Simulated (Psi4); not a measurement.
Input for Psi4:
```
memory 2 GB

molecule {
1 1
  O    -0.12196456   -0.11943116    1.32799784
  C    -0.00798184   -0.01099008    0.06880575
  C     0.07373480    1.28361169   -0.60229975
  C     0.04849087   -1.25339967   -0.69585394
  H    -0.32280816    2.10426178   -0.00494255
  H     0.33273813   -2.09663446   -0.06823236
  H    -0.40234208    1.26246429   -1.58195675
  H     1.13051027    1.50223461   -0.79778580
  H     0.69259699   -1.16845430   -1.56935464
  H    -0.95587967   -1.46687807   -1.07995797
  H    -0.18456204    0.70312382    1.85433503
}

set basis sto-3g

energy('ccsd(t)')
print_variables()
```

Task: What does this run give for the MP2 correlation energy, number of basis functions, nuclear repulsion energy, total energy, coupled-cluster correlation energy (without the perturbative part)?

Result: 
| Property | Value |
|---|---|
| MP2 correlation energy | -0.2070 Eh |
| number of basis functions | 27 |
| nuclear repulsion energy | 129.2238 Eh |
| total energy | -190.1915 Eh |
| coupled-cluster correlation energy (without the perturbative part) | -0.2616 Eh |
